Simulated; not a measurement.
Isolated molecules relaxed with PBE0-D4/def2-TZVP; ΔE leaves out vibrations. CCSD(T)/CBS adds triple-zeta CCSD(T) − MP2 to the extrapolated MP2 energy (def2 sets, frozen cores). This one scheme is used for every species. DFT in def2-TZVPP. B3LYP here is the variant with VWN-RPA as its local correlation; programs differ in this. Elements past krypton have def2 core potentials. For In outer-core shells are correlated without core-valence functions, which leaves a few kJ/mol of doubt a bond. Each species was taken in one conformer, which may not be the lowest.

Reaction (ligand exchange at the In–N bond): `CC(C)(C)[NH][In]([F])[F]` + CH₃OH → `C[O][In]([F])[F]` + tert-butylamine

```csv
level,ΔE (kJ/mol),difference from CCSD(T)/CBS
revPBE-D4,4.7,-6.7
PBE0-D4,8.6,-2.8
B3LYP-D4,6.1,-5.3
CAM-B3LYP-D4,4.8,-6.6
PBE,0.8,-10.6
BHLYP,-1.7,-13.1
LC-ωPBE,0.8,-10.6
HF/def2-SVP,-5.7,-17.1
MP2/def2-TZVPP,13.9,2.5
HF/CBS(def2),-11.0,-22.4
CCSD(T)/CBS,11.4,0
```

Largest T1 diagnostic among the species: 0.017.

At CCSD(T), def2-SVP lies −6.2 kJ/mol from the extrapolated value and def2-TZVPP −1.2 kJ/mol. From BLYP to BHLYP (50 % exact exchange), in def2-TZVPP and without D4, ΔE moves by +5.1 kJ/mol. The D4 term adds +9.0 kJ/mol with B3LYP and +5.2 kJ/mol with PBE0; it sums over pairs of atoms, weighted by their polarisabilities, and B3LYP, whose exchange is more repulsive, gets the larger term.

CCSD(T)/CBS has its own doubt, a few kJ/mol and more with outer-core shells, so smaller differences from it don't rank the levels.

Wall times of runs on species here (6 to 18 atoms): revPBE-D4/def2-TZVPP single point (4 runs), 1.1 to 3.2 s each on 2 to 4 threads, plus one NVIDIA H100 GPU for one of the runs; PBE0-D4/def2-TZVP vibrational analysis (3 runs), 29 s to 5.1 min each on 2 to 4 threads. The processor wasn't recorded. Some GPUs were shared, so the times are rough. The program was a development build.
